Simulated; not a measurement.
Results of a calculation; reference values are marked as such.
Ac32+, 57 electrons, occupied as [Kr] 4d10 4f11. Code: a radial shooting solver on a logarithmic mesh with Libxc functionals. Model: Dirac Kohn-Sham, LB94 model potential, spin-unpolarised, spherical densities, finite nucleus; open shells fill j = l - 1/2 first; Fermi nuclear charge, rms radius 5.6697 fm.

Unscreened Slater integrals over Kohn-Sham orbitals (eV). Large and small components are both included.

F0(4f7/2,4f7/2): 70.095
F2(4f7/2,4f7/2): 36.673
F4(4f7/2,4f7/2): 23.808
F6(4f7/2,4f7/2): 17.377
F0(4f7/2,4f5/2): 70.529
F2(4f7/2,4f5/2): 36.841
F4(4f7/2,4f5/2): 23.904
G2(4f7/2,4f5/2): 36.514
G4(4f7/2,4f5/2): 23.701
G6(4f7/2,4f5/2): 17.298
F0(4f7/2,4d5/2): 67.782
F2(4f7/2,4d5/2): 33.794
F4(4f7/2,4d5/2): 21.927
G1(4f7/2,4d5/2): 36.124
G3(4f7/2,4d5/2): 24.362
G5(4f7/2,4d5/2): 17.727
F0(4f7/2,4d3/2): 68.753
F2(4f7/2,4d3/2): 34.411
G3(4f7/2,4d3/2): 24.977
G5(4f7/2,4d3/2): 18.126
F0(4f5/2,4f5/2): 70.974
F2(4f5/2,4f5/2): 37.023
F4(4f5/2,4f5/2): 24.011
F0(4f5/2,4d5/2): 68.162
F2(4f5/2,4d5/2): 33.818
F4(4f5/2,4d5/2): 21.891
G1(4f5/2,4d5/2): 35.808
G3(4f5/2,4d5/2): 24.163
G5(4f5/2,4d5/2): 17.585
F0(4f5/2,4d3/2): 69.152
F2(4f5/2,4d3/2): 34.459
G1(4f5/2,4d3/2): 37.325
G3(4f5/2,4d3/2): 25.030
F0(4d5/2,4d5/2): 66.662
F2(4d5/2,4d5/2): 34.025
F4(4d5/2,4d5/2): 23.028
F0(4d5/2,4d3/2): 67.539
F2(4d5/2,4d3/2): 34.367
G2(4d5/2,4d3/2): 34.138
G4(4d5/2,4d3/2): 23.111
F0(4d3/2,4d3/2): 68.467
F2(4d3/2,4d3/2): 34.792

Time and hardware: the run behind this took 0.13 s on one thread (processor not recorded).
